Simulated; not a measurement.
Basis-set extrapolation for CH6FNSi2 (PBE0-D4/def2-TZVP geometry, frozen core). Multiplicity 1, RHF reference.

```csv
,def2-TZVPP,def2-QZVPP
HF,-773.331263,-773.359226
MP2 correlation,-0.861144,-0.929074
CCSD(T) correlation,-0.939087,not run
```

Energies in hartree. Use E(X) = E(∞) + A·exp(−7.88·√X) for Hartree–Fock and E(X) = E(∞) + B·X^(−2.97) for correlation, with X = 3 and 4, and add CCSD(T) minus MP2 of the smaller set to the MP2 limit.

**Question.** What is the CCSD(T) energy at the basis-set limit?

**Answer.** HF limit: -773.359226 + (-0.027963) × 0.13774 = -773.36308. MP2 limit: -0.929074 + (-0.067930) × 0.74074 = -0.97939. Higher-order term: -0.939087 − (-0.861144) = -0.07794. Total: -774.42041 hartree, 394.0 kJ/mol below CCSD(T)/def2-TZVPP.

Wall-clock times of runs on this molecule (11 atoms): PBE0-D4/def2-TZVPP single point, 2.6 s; CCSD(T)/def2-TZVPP single point, 2.3 min. They ran on 4 threads of Arm Neoverse V2. The hosts were shared, and the program was a development build.
